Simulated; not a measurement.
The same path of C2H3NSi (7 atoms, charge 0, multiplicity 1) was run twice with different band settings. Lost on the way: C4–H6. Made: N3–H6.

These are results of RKS B3LYP-D4/def2-SVP, not measurements.

Relaxed end points:

```xyz
7
Properties=species:S:1:pos:R:3
C -2.118 -0.417 -1.296
Si -0.938 0.189 -0.303
N 0.661 -0.370 0.069
C 1.553 0.125 0.823
H -3.133 -0.190 -1.627
H 2.522 -0.397 0.926
H 1.454 1.060 1.408
```

```xyz
7
Properties=species:S:1:pos:R:3
C -1.683 -0.261 -0.851
Si -0.178 0.381 -1.204
N 1.035 -0.197 0.205
C 1.303 0.330 1.337
H -2.747 -0.462 -0.976
H 1.503 -1.071 -0.043
H 0.767 1.281 1.532
```

Common settings: movable images 7; climbing image yes; spring 5.0 eV/Å²; optimiser quadratic models (default); start path through a guess of the saddle point; force threshold 0.05 eV/Å; end points relaxed.

| run | iteration limit |
| --- | --- |
| 1 | 60 |
| 2 | 6 |

What does each run give, and how far can it be trusted?

Run 1: converged after 48 iterations, highest image 3.365 eV above the first end. Neighbouring images differ by up to 1.7 eV, so the band resolves the path poorly. A vibrational analysis at the climbing image gives one clearly imaginary mode, 1997i cm⁻¹: a first-order saddle point.
Run 2: not converged after 6 iterations, highest image 3.658 eV above the first end. The band didn't meet its force threshold, so its energies are provisional: the largest band force was still 1.35 eV/Å, and over the last iterations the top moved between 3.26 and 3.72 eV.
The orbitals stay closed-shell, which can raise the energy where a bond breaks towards radicals; this wasn't checked here.

Time and hardware: 5 timed runs behind this (1 unconverged or failed) lasted 41 s to 7.6 min of wall time each (median 55 s), on one thread of Intel Xeon 6975P-C (Granite Rapids). For example: B3LYP-D4/def2-SVP vibrational analysis, 41 s; B3LYP-D4/def2-SVP relaxation (2 runs, 7 atoms), 47 to 55 s each; B3LYP-D4/def2-SVP path search (7 atoms), 7.6 min. This isn't a like-for-like benchmark. The hosts were shared with other jobs. The program was a development build.
